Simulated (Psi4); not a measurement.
C2H2N, charge -1, singlet, at a GFN2-xTB geometry (the gas-phase cyanomethyl anion, CH2CN-).

The Psi4 input:
```
memory 2 GB

molecule {
-1 1
C     0.00239539   -0.05738577   -1.17430271
C    -0.00030500   -0.00940597    0.17345626
N    -0.00297384    0.15282315    1.34104101
H     0.92298158   -0.33199703   -1.68935248
H    -0.91470705   -0.33701456   -1.69285587
}

set {
  basis aug-cc-pvdz
}

energy('m06-2x')
print_variables()
```

**Question.** What does this run give for the total energy, number of basis functions, nuclear repulsion energy?

**Answer.** 
```yaml
total_energy: -132.1080 Eh
number_of_basis_functions: 87
nuclear_repulsion_energy: 53.2283 Eh
```
